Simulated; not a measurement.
Results of a calculation; reference values are marked as such.
Species: neutral lead. Configuration: [Xe] 4f14 5d10 6s1 6p3 (not the ground configuration).

Level of theory: scalar-relativistic Kohn-Sham, PBE, spin-polarised, spherical densities, finite nucleus; open shells are filled with parallel spins first (spin-orbit coupling, left out, can overturn this in heavy ions); Fermi nuclear charge, rms radius 5.5012 fm (a radial shooting solver on a logarithmic mesh with Libxc functionals).

Energy parts (Ry):
part                        energy
total                  -41751.6466
kinetic                 47155.5624
electron-nucleus      -104205.5984
Hartree                 16071.0665
exchange-correlation     -772.6771

Orbitals (lengths in bohr, moments of r in powers of bohr):
| orbital | occ. | eigenvalue (Ry) | <r^4> | <r^2> | <r> |
|---|---|---|---|---|---|
| 1s up | 1 | -6473.424 | 3.537e-07 | 0.0003575 | 0.01606 |
| 1s down | 1 | -6473.420 | 3.537e-07 | 0.0003575 | 0.01606 |
| 2s up | 1 | -1158.030 | 0.00005104 | 0.005422 | 0.06762 |
| 2s down | 1 | -1158.028 | 0.00005104 | 0.005422 | 0.06762 |
| 2p up | 3 | -993.7680 | 0.00004235 | 0.004618 | 0.06144 |
| 2p down | 3 | -993.7658 | 0.00004235 | 0.004618 | 0.06144 |
| 3s up | 1 | -278.0712 | 0.001831 | 0.03487 | 0.1746 |
| 3s down | 1 | -278.0688 | 0.001831 | 0.03487 | 0.1746 |
| 3p up | 3 | -230.9419 | 0.002043 | 0.03612 | 0.1765 |
| 3p down | 3 | -230.9393 | 0.002043 | 0.03612 | 0.1765 |
| 3d up | 5 | -182.7539 | 0.001568 | 0.02993 | 0.1599 |
| 3d down | 5 | -182.7518 | 0.001568 | 0.02993 | 0.1599 |
| 4s up | 1 | -63.03069 | 0.03997 | 0.1666 | 0.3843 |
| 4s down | 1 | -63.02688 | 0.03997 | 0.1666 | 0.3843 |
| 4p up | 3 | -47.57763 | 0.05371 | 0.1909 | 0.4100 |
| 4p down | 3 | -47.57338 | 0.05369 | 0.1909 | 0.4099 |
| 4d up | 5 | -29.65544 | 0.07225 | 0.2143 | 0.4310 |
| 4d down | 5 | -29.65052 | 0.07223 | 0.2143 | 0.4309 |
| 4f up | 7 | -9.86942 | 0.1191 | 0.2467 | 0.4539 |
| 4f down | 7 | -9.86379 | 0.1190 | 0.2466 | 0.4538 |
| 5s up | 1 | -10.69079 | 0.9600 | 0.8168 | 0.8538 |
| 5s down | 1 | -10.68057 | 0.9569 | 0.8161 | 0.8536 |
| 5p up | 3 | -6.41400 | 1.733 | 1.078 | 0.9775 |
| 5p down | 3 | -6.40121 | 1.708 | 1.073 | 0.9756 |
| 5d up | 5 | -1.66884 | 7.007 | 1.999 | 1.309 |
| 5d down | 5 | -1.62229 | 6.355 | 1.922 | 1.287 |
| 6s up | 1 | -1.01257 | 54.17 | 5.914 | 2.286 |
| 6s down | 0 | -0.84577 | 51.98 | 5.771 | 2.256 |
| 6p up | 3 | -0.35858 | 220.5 | 11.41 | 3.146 |

The highest occupied level is 6p up at -4.879 eV. The configuration is held as typed, so some empty levels lie below it. The electron density at the nucleus is 2.955e+06 e/bohr^3 (large components only).

Timing: the calculation behind this took 0.23 s on one thread (processor not recorded).
